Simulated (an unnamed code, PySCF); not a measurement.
CH12N2Si3, SMILES C[SiH](N[SiH3])N[SiH3]. Atoms are numbered in the order given.

```xyz
18

Si    -0.3986    -0.4138     1.0226
C     -0.0905     1.1990     1.9194
N      0.9715    -0.6896    -0.0220
Si     2.4428     0.2324    -0.2023
N     -1.8011    -0.3960    -0.0112
Si    -1.7902     0.0748    -1.6903
H     -0.6089    -1.5087     2.0230
H     -0.9351     1.4279     2.5893
H      0.8217     1.1600     2.5384
H      0.0079     2.0383     1.2115
H      0.9503    -1.5590    -0.5535
H      3.2842     0.2463     1.0366
H      3.2320    -0.3965    -1.3021
H      2.1599     1.6573    -0.5532
H     -2.6877    -0.7189     0.3689
H     -3.2089     0.2768    -2.1147
H     -1.1844    -0.9498    -2.6004
H     -1.0327     1.3476    -1.8891
```
Charge 0, spin multiplicity 1.

The structure is a stationary point at r2SCAN-D4/def2-SVP. One conformer was computed; it need not be the lowest.

Two levels are set side by side: PBE-D3(BJ)/def2-SVP (unnamed code) and r2SCAN-D4/def2-SVP (unnamed code). Each level has its own optimised geometry; the coordinates shown are those of the second. Frequencies come from the Hessian of PySCF at each geometry. Differences are taken from unrounded values.

```tsv
quantity	r2SCAN-D4	PBE-D3(BJ)	PBE-D3(BJ) minus r2SCAN-D4
mean bond length (Å)	1.451	1.460	0.010
bond Si1–C2 (Å)	1.871	1.881	0.011
bond Si1–N3 (Å)	1.745	1.756	0.011
bond Si1–N5 (Å)	1.742	1.753	0.011
bond N3–Si4 (Å)	1.746	1.756	0.011
bond N5–Si6 (Å)	1.744	1.755	0.011
bond Si1–H7 (Å)	1.498	1.509	0.011
bond C2–H8 (Å)	1.102	1.109	0.007
bond C2–H9 (Å)	1.103	1.110	0.007
bond C2–H10 (Å)	1.102	1.109	0.007
bond N3–H11 (Å)	1.019	1.025	0.006
bond Si4–H12 (Å)	1.498	1.508	0.011
bond Si4–H13 (Å)	1.493	1.504	0.011
bond Si4–H14 (Å)	1.494	1.506	0.012
bond N5–H15 (Å)	1.017	1.023	0.006
bond Si6–H16 (Å)	1.494	1.506	0.011
bond Si6–H17 (Å)	1.498	1.510	0.011
highest harmonic wavenumber (cm⁻¹)	3602	3527	-75
mean harmonic wavenumber (cm⁻¹)	1175	1143	-33
zero-point energy (kcal/mol)	80.64	78.41	-2.23
```
